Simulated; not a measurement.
Reactions of CH8GeOSi (`C[SiH2][O][GeH3]`).

Isolated molecules relaxed with PBE0-D4/def2-TZVP; ΔE leaves out vibrations. CBS: MP2 limit from def2 TZ/QZ plus the TZ coupled-cluster correction, frozen cores. This one scheme is used for every species. DFT in def2-TZVPP. B3LYP here is the variant with VWN-RPA as its local correlation; programs differ in this. For Ge, Se outer-core shells are correlated without core-valence functions, which leaves a few kJ/mol of doubt a bond. Scalar relativity is left out up to krypton. One conformer a species, not always the lowest.

```
                                                                        reaction  B3LYP-D4 (kcal/mol)
                                      `C[SiH2][O][GeH3]` → `C[SiH2]O` + `[GeH2]`                 46.0
             `C[SiH2][O][GeH3]` + `CCCC(C)C` → `CCCC(C)(C)C` + `[SiH3][O][GeH3]`                 10.9
                             `C[SiH2][O][GeH3]` + H₂O → `O[SiH2][O][GeH3]` + CH₄                -27.7
                                        `C[SiH2][O][GeH3]` → `C[SiH2][GeH2][OH]`                 22.9
                          `C[SiH2][O][GeH3]` + CH₃OH → `CO[SiH2][O][GeH3]` + CH₄                -27.7
`C[SiH2][O][GeH3]` + `C[SiH](F)[SeH]` → `C[SiH2][O][GeH2][CH3]` + `F[SiH2][SeH]`                  3.9
          `C[SiH2][O][GeH3]` + `F[SiH](F)Cl` → `F[Si](F)(Cl)[GeH3]` + `C[SiH2]O`                  6.2
                     `C[SiH2][O][GeH3]` + `CC#CS` → `CC#C[S][GeH3]` + `C[SiH2]O`                 -2.9
                                    `C[SiH2][O][GeH3]` → `C[O][GeH3]` + `[SiH2]`                103.0
                  `C[SiH2][O][GeH3]` + `NB(O)F` → `C[SiH2]OB(N)F` + `[OH][GeH3]`                  0.7
```

(1) Give the CCSD(T)/CBS values in the same order. (Estimate.)

Largest T1 diagnostic: 0.014, for `[SiH2]`.

Results:

(1) The program gave: 49.4, 9.7, -26.5, 23.3, -26.7, 3.3, 6.9, -3.0, 105.8, 1.0 kcal/mol.

Wall-clock times of runs on species here (3 to 23 atoms): PBE0-D4/def2-TZVPP single point (24 runs), 0.2 to 12 s each on 2 to 4 threads, plus one NVIDIA H100 GPU for 5 of the runs; PBE0-D4/def2-TZVP vibrational analysis (18 runs), 0.8 s to 5.6 min each on 2 to 4 threads. They ran on various AMD EPYC, Arm Neoverse and Intel Xeon processors (where recorded). Some hosts and some GPUs were shared, and the program was a development build.
